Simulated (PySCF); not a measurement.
PySCF input (M06-2X/def2-TZVPD):

```python
from pyscf import gto, scf, dft

mol = gto.M(
    atom='''
    Si   -1.18570912    0.14764476   -0.01563206
    Si    1.00481334   -0.04033968    0.00841917
    H    -1.32550406   -1.38275470    0.07066875
    H     1.90470915   -1.24441151    0.08247083
    H     1.95333576    1.12489513   -0.05215915
    ''',
    basis='def2-tzvpd',
    charge=-1,
    spin=0,
    verbose=4,
)

mf = dft.RKS(mol, xc='m062x').density_fit(auxbasis='def2-universal-jkfit')
mf.grids.level = 4
mf.conv_tol = 1e-9
mf.max_cycle = 100
mf.max_memory = 1500
mf.kernel()
if not mf.converged:
    mf = mf.newton()
    mf.kernel(mf.make_rdm1())
mf.analyze()
```

Output:

```
PySCF version 2.14.0

[INPUT] verbose = 4
[INPUT] num. atoms = 5
[INPUT] num. electrons = 32
[INPUT] charge = -1
[INPUT] spin (= nelec alpha-beta = 2S) = 0
[INPUT] symmetry False subgroup None
[INPUT] Mole.unit = angstrom
[INPUT] Symbol           X                Y                Z      unit          X                Y                Z       unit  Magmom
[INPUT]  1 Si    -1.185709120000   0.147644760000  -0.015632060000 AA   -2.240665500199   0.279008160127  -0.029540312163 Bohr   0.0
[INPUT]  2 Si     1.004813340000  -0.040339680000   0.008419170000 AA    1.898822018909  -0.076230947153   0.015909925496 Bohr   0.0
[INPUT]  3 H     -1.325504060000  -1.382754700000   0.070668750000 AA   -2.504839650399  -2.613027680455   0.133544583065 Bohr   0.0
[INPUT]  4 H      1.904709150000  -1.244411510000   0.082470830000 AA    3.599378640453  -2.351596940156   0.155847281966 Bohr   0.0
[INPUT]  5 H      1.953335760000   1.124895130000  -0.052159150000 AA    3.691269615719   2.125743714557  -0.098566508390 Bohr   0.0

nuclear repulsion = 69.542086522759
number of shells = 45
number of NR pGTOs = 171
number of NR cGTOs = 113
basis = def2-tzvpd
ecp = {}

******** <class 'pyscf.df.df_jk.DFRKS'> ********
method = DFRKS
initial guess = minao
damping factor = 0
level_shift factor = 0
DIIS = <class 'pyscf.scf.diis.CDIIS'>
diis_start_cycle = 1
diis_space = 8
diis_damp = 0
SCF conv_tol = 1e-09
SCF conv_tol_grad = None
SCF max_cycles = 100
direct_scf = False
XC library pyscf.dft.libxc version 7.1.2
    S. Lehtola, C. Steigemann, M. J. T. Oliveira, and M. A. L. Marques,  SoftwareX 7, 1–5 (2018)
XC functionals = m062x
    Y. Zhao and D. G. Truhlar,  Theor. Chem. Acc. 120, 215 (2008)
    Y. Zhao and D. G. Truhlar,  Theor. Chem. Acc. 120, 215 (2008)
radial grids:
    Treutler-Ahlrichs [JCP 102, 346 (1995); DOI:10.1063/1.469408] (M4) radial grids

becke partition: Becke, JCP 88, 2547 (1988); DOI:10.1063/1.454033
pruning grids: <function nwchem_prune>
grids dens level: 4
symmetrized grids: False
atomic radii adjust function: <function treutler_atomic_radii_adjust>
small_rho_cutoff = 0
Set gradient conv threshold to 3.16228e-05
Initial guess from minao.
tot grids = 104960
******** <class 'pyscf.df.df.DF'> ********
auxbasis = def2-universal-jkfit
init E= -580.513278046123
  HOMO = -0.194892810403946  LUMO = -0.0658836280738395  gap/eV = 3.51052
cycle= 1 E= -580.703435417877  delta_E= -0.19  |g|= 0.201  |ddm|= 1.56
  HOMO = -0.00239808237507333  LUMO = 0.153892241847146  gap/eV = 4.25288
cycle= 2 E= -580.715200334329  delta_E= -0.0118  |g|= 0.156  |ddm|= 0.895
  HOMO = -0.0364407374744591  LUMO = 0.151071822315538  gap/eV = 5.10248
cycle= 3 E= -580.725294764764  delta_E= -0.0101  |g|= 0.0326  |ddm|= 0.233
  HOMO = -0.0413066034260652  LUMO = 0.148470817014083  gap/eV = 5.16411
cycle= 4 E= -580.725612051457  delta_E= -0.000317  |g|= 0.0193  |ddm|= 0.0746
  HOMO = -0.0401917201829729  LUMO = 0.148547425938852  gap/eV = 5.13585
cycle= 5 E= -580.725770788984  delta_E= -0.000159  |g|= 0.00373  |ddm|= 0.0336
  HOMO = -0.0405733908634289  LUMO = 0.148473678224525  gap/eV = 5.14423
cycle= 6 E= -580.725779968652  delta_E= -9.18e-06  |g|= 0.000972  |ddm|= 0.0145
  HOMO = -0.0404689257234363  LUMO = 0.148538930257642  gap/eV = 5.14317
cycle= 7 E= -580.7257808857  delta_E= -9.17e-07  |g|= 0.000384  |ddm|= 0.00535
  HOMO = -0.040476546474709  LUMO = 0.148532128173043  gap/eV = 5.14319
cycle= 8 E= -580.725780991879  delta_E= -1.06e-07  |g|= 0.000133  |ddm|= 0.00112
  HOMO = -0.040483329718441  LUMO = 0.148525010030842  gap/eV = 5.14318
cycle= 9 E= -580.725781007289  delta_E= -1.54e-08  |g|= 1.75e-05  |ddm|= 0.000444
  HOMO = -0.0404837541946161  LUMO = 0.148524776617574  gap/eV = 5.14318
cycle= 10 E= -580.725781007574  delta_E= -2.85e-10  |g|= 3.84e-06  |ddm|= 8.29e-05
  HOMO = -0.0404844033460048  LUMO = 0.148523987948896  gap/eV = 5.14318
Extra cycle  E= -580.725781007584  delta_E= -9.78e-12  |g|= 2.58e-06  |ddm|= 2.46e-05
converged SCF energy = -580.725781007584
**** SCF Summaries ****
Total Energy =                        -580.725781007583805
Nuclear Repulsion Energy =              69.542086522758993
One-electron Energy =                 -949.346922562661348
Two-electron Energy =                  299.079055032318649
Two-electron Coulomb Energy =          342.082357866002837
DFT Exchange-Correlation Energy =      -43.003302833684181
HOMO-LUMO gap [eV] =                     5.143180296544753
**** MO energy ****
MO #1   energy= -66.7976618921685  occ= 2
MO #2   energy= -66.7885603227492  occ= 2
MO #3   energy= -5.33919642120612  occ= 2
MO #4   energy= -5.32750858142848  occ= 2
MO #5   energy= -3.649564618889    occ= 2
MO #6   energy= -3.64850508618395  occ= 2
MO #7   energy= -3.64761200308146  occ= 2
MO #8   energy= -3.6366234684021   occ= 2
MO #9   energy= -3.635735379515    occ= 2
MO #10  energy= -3.6347081104139   occ= 2
MO #11  energy= -0.412203924233332 occ= 2
MO #12  energy= -0.318445269043622 occ= 2
MO #13  energy= -0.217111845522423 occ= 2
MO #14  energy= -0.145900736876326 occ= 2
MO #15  energy= -0.0760413770764501 occ= 2
MO #16  energy= -0.0404844033460048 occ= 2
MO #17  energy= 0.148523987948896  occ= 0
MO #18  energy= 0.154518125186568  occ= 0
MO #19  energy= 0.175591733238438  occ= 0
MO #20  energy= 0.202491679473688  occ= 0
MO #21  energy= 0.22622617914206   occ= 0
MO #22  energy= 0.229844716139692  occ= 0
MO #23  energy= 0.238400724392701  occ= 0
MO #24  energy= 0.238537284428825  occ= 0
MO #25  energy= 0.250081141100337  occ= 0
MO #26  energy= 0.264824022296289  occ= 0
MO #27  energy= 0.271620748139409  occ= 0
MO #28  energy= 0.275091243884293  occ= 0
MO #29  energy= 0.281528954473075  occ= 0
MO #30  energy= 0.29441522992062   occ= 0
MO #31  energy= 0.313469389219513  occ= 0
MO #32  energy= 0.334785313414532  occ= 0
MO #33  energy= 0.34799006566416   occ= 0
MO #34  energy= 0.376996495957294  occ= 0
MO #35  energy= 0.385748304901661  occ= 0
MO #36  energy= 0.40173109826851   occ= 0
MO #37  energy= 0.415983752652026  occ= 0
MO #38  energy= 0.419476857861232  occ= 0
MO #39  energy= 0.439220049783372  occ= 0
MO #40  energy= 0.443099789274914  occ= 0
MO #41  energy= 0.453384062637789  occ= 0
MO #42  energy= 0.461616012432422  occ= 0
MO #43  energy= 0.482244921900236  occ= 0
MO #44  energy= 0.48561605480334   occ= 0
MO #45  energy= 0.50767430660364   occ= 0
MO #46  energy= 0.520264432865131  occ= 0
MO #47  energy= 0.538401089278725  occ= 0
MO #48  energy= 0.544633939527728  occ= 0
MO #49  energy= 0.54807321545545   occ= 0
MO #50  energy= 0.573458922822825  occ= 0
MO #51  energy= 0.584550293676971  occ= 0
MO #52  energy= 0.600673863122973  occ= 0
MO #53  energy= 0.638846179445286  occ= 0
MO #54  energy= 0.669190005999446  occ= 0
MO #55  energy= 0.676889546084505  occ= 0
MO #56  energy= 0.682439786035157  occ= 0
MO #57  energy= 0.703974943029046  occ= 0
MO #58  energy= 0.742383480638338  occ= 0
MO #59  energy= 0.786910652774818  occ= 0
MO #60  energy= 0.829104472360282  occ= 0
MO #61  energy= 0.851895793833938  occ= 0
MO #62  energy= 0.913638013833996  occ= 0
MO #63  energy= 0.96218964228671   occ= 0
MO #64  energy= 1.16168733351574   occ= 0
MO #65  energy= 1.1716153825348    occ= 0
MO #66  energy= 1.18191354502022   occ= 0
MO #67  energy= 1.1945194594763    occ= 0
MO #68  energy= 1.2307421331398    occ= 0
MO #69  energy= 1.25118140192483   occ= 0
MO #70  energy= 1.2778256099838    occ= 0
MO #71  energy= 1.30401423751727   occ= 0
MO #72  energy= 1.31085737372442   occ= 0
MO #73  energy= 1.31641572048064   occ= 0
MO #74  energy= 1.33241805012633   occ= 0
MO #75  energy= 1.33795250169748   occ= 0
MO #76  energy= 1.35807353176308   occ= 0
MO #77  energy= 1.38510573964546   occ= 0
MO #78  energy= 1.39824652066766   occ= 0
MO #79  energy= 1.42397412168579   occ= 0
MO #80  energy= 1.42786779331517   occ= 0
MO #81  energy= 1.44865808980035   occ= 0
MO #82  energy= 1.45662795183341   occ= 0
MO #83  energy= 1.47402448119054   occ= 0
MO #84  energy= 1.51468708073475   occ= 0
MO #85  energy= 1.53690862859234   occ= 0
MO #86  energy= 1.55966867077449   occ= 0
MO #87  energy= 1.61525336645691   occ= 0
MO #88  energy= 1.68304387695365   occ= 0
MO #89  energy= 1.72807470468546   occ= 0
MO #90  energy= 1.79144788796454   occ= 0
MO #91  energy= 1.8627940381331    occ= 0
MO #92  energy= 2.02255203810074   occ= 0
MO #93  energy= 2.04100788051538   occ= 0
MO #94  energy= 2.06015741099625   occ= 0
MO #95  energy= 2.10753850590058   occ= 0
MO #96  energy= 2.11528351398      occ= 0
MO #97  energy= 2.17826947439385   occ= 0
MO #98  energy= 2.17927002293648   occ= 0
MO #99  energy= 2.33498486638989   occ= 0
MO #100 energy= 2.54431935939388   occ= 0
MO #101 energy= 2.64482241728608   occ= 0
MO #102 energy= 2.69291495072354   occ= 0
MO #103 energy= 2.95983869304967   occ= 0
MO #104 energy= 3.08391152789479   occ= 0
MO #105 energy= 3.12513752331578   occ= 0
MO #106 energy= 6.30771479608715   occ= 0
MO #107 energy= 6.44839767594525   occ= 0
MO #108 energy= 6.54226301160701   occ= 0
MO #109 energy= 6.55476550035245   occ= 0
MO #110 energy= 6.59565852089678   occ= 0
MO #111 energy= 6.68523950571352   occ= 0
MO #112 energy= 10.3043308487464   occ= 0
MO #113 energy= 10.8051765052827   occ= 0
 ** Mulliken pop on meta-lowdin orthogonal AOs  **
 ** Mulliken pop  **
pop of  0 Si 1s           1.99999
pop of  0 Si 2s           1.99971
pop of  0 Si 3s           1.58425
pop of  0 Si 4s           0.01544
pop of  0 Si 5s           0.00093
pop of  0 Si 6s           0.00036
pop of  0 Si 2px          1.99992
pop of  0 Si 2py          1.99993
pop of  0 Si 2pz          1.99991
pop of  0 Si 3px          0.99102
pop of  0 Si 3py          1.03035
pop of  0 Si 3pz          0.80861
pop of  0 Si 4px          0.00492
pop of  0 Si 4py          0.00477
pop of  0 Si 4pz          0.00534
pop of  0 Si 5px          0.00074
pop of  0 Si 5py          0.00084
pop of  0 Si 5pz          0.00064
pop of  0 Si 6px          0.00004
pop of  0 Si 6py          0.00005
pop of  0 Si 6pz          0.00003
pop of  0 Si 3dxy         0.00156
pop of  0 Si 3dyz         0.00067
pop of  0 Si 3dz^2        0.00644
pop of  0 Si 3dxz         0.00700
pop of  0 Si 3dx2-y2      0.00952
pop of  0 Si 4dxy         0.00074
pop of  0 Si 4dyz         0.00001
pop of  0 Si 4dz^2        0.00014
pop of  0 Si 4dxz         0.00001
pop of  0 Si 4dx2-y2      0.00063
pop of  0 Si 5dxy         0.00064
pop of  0 Si 5dyz         0.00001
pop of  0 Si 5dz^2        0.00005
pop of  0 Si 5dxz         0.00018
pop of  0 Si 5dx2-y2      0.00089
pop of  0 Si 4f-3         0.00053
pop of  0 Si 4f-2         0.00000
pop of  0 Si 4f-1         0.00012
pop of  0 Si 4f+0         0.00006
pop of  0 Si 4f+1         0.00021
pop of  0 Si 4f+2         0.00000
pop of  0 Si 4f+3         0.00027
pop of  1 Si 1s           1.99999
pop of  1 Si 2s           1.99969
pop of  1 Si 3s           1.17690
pop of  1 Si 4s           0.00356
pop of  1 Si 5s           0.00135
pop of  1 Si 6s           0.00071
pop of  1 Si 2px          1.99993
pop of  1 Si 2py          1.99993
pop of  1 Si 2pz          1.99992
pop of  1 Si 3px          0.95387
pop of  1 Si 3py          0.81244
pop of  1 Si 3pz          1.16053
pop of  1 Si 4px          0.00364
pop of  1 Si 4py          0.00318
pop of  1 Si 4pz          0.00985
pop of  1 Si 5px          0.00023
pop of  1 Si 5py          0.00092
pop of  1 Si 5pz          0.00064
pop of  1 Si 6px          0.00003
pop of  1 Si 6py          0.00003
pop of  1 Si 6pz          0.00005
pop of  1 Si 3dxy         0.00982
pop of  1 Si 3dyz         0.00006
pop of  1 Si 3dz^2        0.00251
pop of  1 Si 3dxz         0.00279
pop of  1 Si 3dx2-y2      0.00312
pop of  1 Si 4dxy         0.00175
pop of  1 Si 4dyz         0.00001
pop of  1 Si 4dz^2        0.00052
pop of  1 Si 4dxz         0.00006
pop of  1 Si 4dx2-y2      0.00056
pop of  1 Si 5dxy         0.00205
pop of  1 Si 5dyz         0.00000
pop of  1 Si 5dz^2        0.00029
pop of  1 Si 5dxz         0.00001
pop of  1 Si 5dx2-y2      0.00015
pop of  1 Si 4f-3         0.00041
pop of  1 Si 4f-2         0.00001
pop of  1 Si 4f-1         0.00023
pop of  1 Si 4f+0         0.00044
pop of  1 Si 4f+1         0.00064
pop of  1 Si 4f+2         0.00010
pop of  1 Si 4f+3         0.00102
pop of  2 H 1s            1.10792
pop of  2 H 2s            0.00208
pop of  2 H 3s            0.00101
pop of  2 H 2px           0.00047
pop of  2 H 2py           0.00136
pop of  2 H 2pz           0.00083
pop of  2 H 3px           0.00043
pop of  2 H 3py           0.00244
pop of  2 H 3pz           0.00058
pop of  3 H 1s            1.11713
pop of  3 H 2s            0.00174
pop of  3 H 3s            0.00105
pop of  3 H 2px           0.00060
pop of  3 H 2py           0.00143
pop of  3 H 2pz           0.00032
pop of  3 H 3px           0.00117
pop of  3 H 3py           0.00072
pop of  3 H 3pz           0.00042
pop of  4 H 1s            1.11985
pop of  4 H 2s            0.00147
pop of  4 H 3s            0.00078
pop of  4 H 2px           0.00072
pop of  4 H 2py           0.00130
pop of  4 H 2pz           0.00038
pop of  4 H 3px           0.00096
pop of  4 H 3py           0.00097
pop of  4 H 3pz           0.00047
 ** Mulliken atomic charges  **
charge of    0Si =     -0.47748
charge of    1Si =     -0.15393
charge of    2H =     -0.11712
charge of    3H =     -0.12458
charge of    4H =     -0.12689

WARN: System has nonzero charge -1; the dipole moment is origin-dependent.
Location of origin: [0. 0. 0.]

Dipole moment(X, Y, Z, Debye):  1.22860, -0.27882,  0.02334
```
